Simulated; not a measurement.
**Nudged elastic band run: CH7AlBSi, charge +1**

Input:

```yaml
crystal:
  periodic: [false, false, false]
  atoms:
    - { symbol: C, position_ang: [-2.076213, 0.745277, -0.022973] }
    - { symbol: Si, position_ang: [-0.550995, 0.256962, -0.946472] }
    - { symbol: B, position_ang: [1.258514, 0.305211, -0.264159] }
    - { symbol: Al, position_ang: [2.243885, -1.228656, 0.920245] }
    - { symbol: H, position_ang: [-2.707862, 1.371035, -0.67922] }
    - { symbol: H, position_ang: [-1.863702, 1.287044, 0.909296] }
    - { symbol: H, position_ang: [-2.662464, -0.165048, 0.203242] }
    - { symbol: H, position_ang: [-0.783535, -0.45585, -2.230168] }
    - { symbol: H, position_ang: [2.028577, 1.21684, -0.448667] }
    - { symbol: H, position_ang: [3.04375, -2.295962, 0.084448] }
    - { symbol: H, position_ang: [2.070045, -1.036873, 2.474427] }
total_charge: 1
basis:
  gaussian: { orbitals: def2-SVP }
hamiltonian:
  xc: b3lyp
neb:
  order_check: false
  images: 5
  f_tol: 0.05
  max_iterations: 60
  final_atoms:
    - { symbol: C, position_ang: [-1.99936234, 0.70526489, 0.02840731] }
    - { symbol: Si, position_ang: [-0.43164927, 0.12592685, -0.76293945] }
    - { symbol: B, position_ang: [1.32988481, 0.21863557, -0.03745696] }
    - { symbol: Al, position_ang: [2.01802629, -1.46856441, 0.79987477] }
    - { symbol: H, position_ang: [-2.4037662, 1.53606626, -0.58158949] }
    - { symbol: H, position_ang: [-1.85579826, 1.06555885, 1.05670027] }
    - { symbol: H, position_ang: [-2.76535568, -0.08988025, 0.007876] }
    - { symbol: H, position_ang: [-0.66507724, -0.50472527, -2.08864038] }
    - { symbol: H, position_ang: [1.55008789, 0.88385381, 0.95941936] }
    - { symbol: H, position_ang: [2.96592132, -2.5407938, 1.44835577] }
    - { symbol: H, position_ang: [2.25708869, 0.06863751, -0.83000821] }
  initial_path:
    images:
      - { positions_ang: [[-2.076213, 0.745277, -0.022973], [-0.550995, 0.256962, -0.946472], [1.258514, 0.305211, -0.264159], [2.243885, -1.228656, 0.920245], [-2.707862, 1.371035, -0.67922], [-1.863702, 1.287044, 0.909296], [-2.662464, -0.165048, 0.203242], [-0.783535, -0.45585, -2.230168], [2.028577, 1.21684, -0.448667], [3.04375, -2.295962, 0.084448], [2.070045, -1.036873, 2.474427]] }
      - { positions_ang: [[-2.04052831, 0.74758966, 0.02725432], [-0.53098946, 0.20793912, -0.91632347], [1.28825679, 0.23815658, -0.26645444], [2.22938653, -1.29640565, 0.95643169], [-2.6408591, 1.42113855, -0.59570408], [-1.80303476, 1.25184404, 0.96875811], [-2.66807463, -0.12718912, 0.24455669], [-0.84146676, -0.45758812, -2.1952255], [2.03496355, 1.14605818, -0.48770935], [3.257733, -2.03759633, 0.5344307], [1.71461315, -1.09396691, 1.72998432]] }
      - { positions_ang: [[-2.00484361, 0.74990232, 0.07748164], [-0.51098393, 0.15891625, -0.88617494], [1.31799959, 0.17110216, -0.26874988], [2.21488805, -1.3641553, 0.99261838], [-2.57385621, 1.4712421, -0.51218816], [-1.74236753, 1.21664408, 1.02822023], [-2.67368525, -0.08933024, 0.28587138], [-0.89939853, -0.45932624, -2.160283], [2.04135011, 1.07527637, -0.52675169], [3.471716, -1.77923067, 0.9844134], [1.35918131, -1.15106083, 0.98554164]] }
      - { positions_ang: [[-1.96915892, 0.75221498, 0.12770896], [-0.49097839, 0.10989337, -0.85602641], [1.34774238, 0.10404774, -0.27104532], [2.20038958, -1.43190495, 1.02880507], [-2.50685331, 1.52134565, -0.42867224], [-1.68170029, 1.18144412, 1.08768234], [-2.67929588, -0.05147136, 0.32718607], [-0.95733029, -0.46106436, -2.1253405], [2.04773666, 1.00449455, -0.56579404], [3.685699, -1.520865, 1.4343961], [1.00374946, -1.20815474, 0.24109897]] }
      - { positions_ang: [[-1.97922673, 0.73656495, 0.09460841], [-0.47120202, 0.11523787, -0.82499742], [1.34178986, 0.14224369, -0.19318253], [2.13960182, -1.44412477, 0.95249497], [-2.47249094, 1.52625252, -0.47964466], [-1.73973295, 1.14281569, 1.07735498], [-2.70798248, -0.06427432, 0.22074938], [-0.85991261, -0.475618, -2.11310712], [1.88185374, 0.96428097, -0.05738957], [3.44577311, -1.86084127, 1.43904932], [1.4215292, -0.78255733, -0.11593676]] }
      - { positions_ang: [[-1.98929453, 0.72091492, 0.06150786], [-0.45142565, 0.12058236, -0.79396843], [1.33583733, 0.18043963, -0.11531974], [2.07881405, -1.45634459, 0.87618487], [-2.43812857, 1.53115939, -0.53061707], [-1.7977656, 1.10418727, 1.06702762], [-2.73666908, -0.07707729, 0.11431269], [-0.76249493, -0.49017163, -2.10087375], [1.71597081, 0.92406739, 0.45101489], [3.20584721, -2.20081754, 1.44370255], [1.83930895, -0.35695991, -0.47297248]] }
      - { positions_ang: [[-1.99936234, 0.70526489, 0.02840731], [-0.43164927, 0.12592685, -0.76293945], [1.32988481, 0.21863557, -0.03745696], [2.01802629, -1.46856441, 0.79987477], [-2.4037662, 1.53606626, -0.58158949], [-1.85579826, 1.06555885, 1.05670027], [-2.76535568, -0.08988025, 0.007876], [-0.66507724, -0.50472527, -2.08864038], [1.55008789, 0.88385381, 0.95941936], [2.96592132, -2.5407938, 1.44835577], [2.25708869, 0.06863751, -0.83000821]] }
```

Run as:

```bash
$ dft run input.yaml --threads 2 --pin off --max-ram 3072MiB --backend cpu --events-out ev --progress --plain --runs-dir out
```

Output, in part (warnings, iteration lines, the closing report on the highest movable image, with atoms numbered from 0):

```
NEB end point (image 0): max|allowed force component| = 1.693e-2 eV/Å (the criterion of neb.relax_end_points is 1.000e-2)
NEB end point (image 6): max|allowed force component| = 1.506e-2 eV/Å (the criterion of neb.relax_end_points is 1.000e-2)
NEB iter   1: max|band force component| = 4.221e1 eV/Å  barrier→ = 12.6605 eV  barrier← = 13.8834 eV  Δτ_max = 0.1977 Å  (265 SCF iters)
NEB iter   2: max|band force component| = 1.801e1 eV/Å  barrier→ = 6.5048 eV  barrier← = 7.7277 eV  Δτ_max = 0.1924 Å  (157 SCF iters)
NEB iter   3: max|band force component| = 1.034e1 eV/Å  barrier→ = 3.4287 eV  barrier← = 4.6516 eV  Δτ_max = 0.1972 Å  (149 SCF iters)
NEB iter   4: max|band force component| = 4.399e0 eV/Å  barrier→ = 1.4352 eV  barrier← = 2.6581 eV  Δτ_max = 0.2000 Å  (148 SCF iters)
NEB iter   5: max|band force component| = 1.674e0 eV/Å  barrier→ = 0.7541 eV  barrier← = 1.9770 eV  Δτ_max = 0.2000 Å  (147 SCF iters)
NEB iter   6: max|band force component| = 1.335e0 eV/Å  barrier→ = 0.4009 eV  barrier← = 1.6237 eV  Δτ_max = 0.2000 Å  (144 SCF iters)
NEB iter   7: max|band force component| = 1.118e0 eV/Å  barrier→ = 0.2255 eV  barrier← = 1.4483 eV  Δτ_max = 0.1978 Å  (147 SCF iters)
NEB iter   8: max|band force component| = 9.765e-1 eV/Å  barrier→ = 0.1189 eV  barrier← = 1.3418 eV  Δτ_max = 0.2000 Å  (143 SCF iters)
NEB iter   9: max|band force component| = 1.033e0 eV/Å  barrier→ = 0.1175 eV  barrier← = 1.3404 eV  Δτ_max = 0.1997 Å  (141 SCF iters)
NEB iter  10: max|band force component| = 3.359e0 eV/Å  barrier→ = 0.1805 eV  barrier← = 1.4033 eV  Δτ_max = 0.1003 Å  (138 SCF iters)
NEB iter  11: max|band force component| = 4.970e-1 eV/Å  barrier→ = 0.1647 eV  barrier← = 1.3876 eV  CI = image 1  Δτ_max = 0.2000 Å  (129 SCF iters)
NEB iter  12: max|band force component| = 7.118e-1 eV/Å  barrier→ = 0.2628 eV  barrier← = 1.4856 eV  CI = image 1  Δτ_max = 0.1032 Å  (137 SCF iters)
NEB iter  13: max|band force component| = 6.567e-1 eV/Å  barrier→ = 0.2327 eV  barrier← = 1.4556 eV  CI = image 1  Δτ_max = 0.2000 Å  (133 SCF iters)
NEB iter  14: max|band force component| = 6.825e-1 eV/Å  barrier→ = 0.2282 eV  barrier← = 1.4511 eV  CI = image 1  Δτ_max = 0.2000 Å  (135 SCF iters)
NEB iter  15: max|band force component| = 6.157e-1 eV/Å  barrier→ = 0.2410 eV  barrier← = 1.4638 eV  CI = image 1  Δτ_max = 0.2000 Å  (134 SCF iters)
NEB iter  16: max|band force component| = 4.382e-1 eV/Å  barrier→ = 0.2149 eV  barrier← = 1.4378 eV  CI = image 1  Δτ_max = 0.2000 Å  (129 SCF iters)
NEB iter  17: max|band force component| = 3.631e-1 eV/Å  barrier→ = 0.1745 eV  barrier← = 1.3974 eV  CI = image 1  Δτ_max = 0.1999 Å  (134 SCF iters)
NEB iter  18: max|band force component| = 4.159e-1 eV/Å  barrier→ = 0.1946 eV  barrier← = 1.4174 eV  CI = image 1  Δτ_max = 0.1000 Å  (133 SCF iters)
NEB iter  19: max|band force component| = 2.991e-1 eV/Å  barrier→ = 0.1702 eV  barrier← = 1.3931 eV  CI = image 1  Δτ_max = 0.1986 Å  (125 SCF iters)
NEB iter  20: max|band force component| = 2.353e-1 eV/Å  barrier→ = 0.1437 eV  barrier← = 1.3666 eV  CI = image 1  Δτ_max = 0.1995 Å  (132 SCF iters)
NEB iter  21: max|band force component| = 1.792e-1 eV/Å  barrier→ = 0.1357 eV  barrier← = 1.3586 eV  CI = image 1  Δτ_max = 0.2000 Å  (130 SCF iters)
NEB iter  22: max|band force component| = 3.519e-1 eV/Å  barrier→ = 0.1324 eV  barrier← = 1.3552 eV  CI = image 1  Δτ_max = 0.1000 Å  (135 SCF iters)
NEB iter  23: max|band force component| = 3.834e-1 eV/Å  barrier→ = 0.1295 eV  barrier← = 1.3523 eV  CI = image 1  Δτ_max = 0.0501 Å  (134 SCF iters)
NEB iter  24: max|band force component| = 9.755e-2 eV/Å  barrier→ = 0.1270 eV  barrier← = 1.3499 eV  CI = image 1  Δτ_max = 0.1004 Å  (124 SCF iters)
NEB iter  25: max|band force component| = 1.073e-1 eV/Å  barrier→ = 0.1267 eV  barrier← = 1.3495 eV  CI = image 1  Δτ_max = 0.0500 Å  (127 SCF iters)
NEB iter  26: max|band force component| = 8.595e-2 eV/Å  barrier→ = 0.1284 eV  barrier← = 1.3512 eV  CI = image 1  Δτ_max = 0.0500 Å  (124 SCF iters)
NEB iter  27: max|band force component| = 3.747e-2 eV/Å  barrier→ = 0.1264 eV  barrier← = 1.3493 eV  CI = image 1  Δτ_max = 0.0000 Å  (255 SCF iters)
Total energy: -16287.91170590 eV, -598.5697148487 hartree
Atom 0 at    -1.980383     0.505209     0.140952 Å, force     0.002643    -0.015927    -0.000445 eV/Å
Atom 1 at    -0.538165     0.318827    -1.000300 Å, force    -0.009640     0.001556    -0.006497 eV/Å
Atom 2 at     1.328865     0.207768    -0.546635 Å, force     0.002141     0.001316    -0.003475 eV/Å
Atom 3 at     2.176327    -1.160771     0.771413 Å, force     0.006464    -0.000668     0.001556 eV/Å
Atom 4 at    -2.638414     1.304753    -0.245324 Å, force     0.000145     0.006560    -0.001805 eV/Å
Atom 5 at    -1.686074     0.743396     1.172469 Å, force     0.000389     0.001977     0.001700 eV/Å
Atom 6 at    -2.578983    -0.424528     0.125559 Å, force     0.000684     0.007698    -0.000034 eV/Å
Atom 7 at    -0.887559    -0.020113    -2.404816 Å, force     0.000488    -0.003009     0.002823 eV/Å
Atom 8 at     2.184131     1.036409    -0.738030 Å, force    -0.001660    -0.000456     0.005928 eV/Å
Atom 9 at     2.983615    -2.486575     0.933241 Å, force    -0.000984    -0.001201    -0.002748 eV/Å
Atom 10 at     1.636640    -0.024395     1.791469 Å, force    -0.000670     0.002153     0.002997 eV/Å
Dipole moment:    -0.106010    -0.037948    -0.124005 e Å
```

The forces met the threshold. The profile has 2 maxima (images 1, 5) with wells between them (image 4): this band takes more than one step, which may be the mechanism or a detour left from its start path. Neighbouring images differ by up to 1.2 eV, so the band resolves the path poorly. A vibrational analysis at the climbing image gives one clearly imaginary mode, 347i cm⁻¹: a first-order saddle point. The orbitals stay closed-shell, which can raise the energy where a bond breaks towards radicals; this wasn't checked here. Limits of this set-up: the dipole of an ion depends on the origin.

Final band (atoms are numbered from 1 in the order of the input):

```
image  path coordinate (Å)  energy (eV)  Al4–H11 (Å)  B3–H11 (Å)
    0                 0.00        0.000         1.58        3.16
    1                 1.88        0.126         1.62        2.37
    2                 4.96       -1.092         2.70        1.21
    3                 8.03       -1.126         2.62        1.21
    4                11.10       -1.175         2.23        1.23
    5                14.18       -1.035         2.68        1.21
    6                17.25       -1.223         2.25        1.23
```

Time of the run: 3.6 min on 2 threads of Intel(R) Xeon(R) 6975P-C (Granite Rapids) (shared host), peak memory 0.22 GiB.
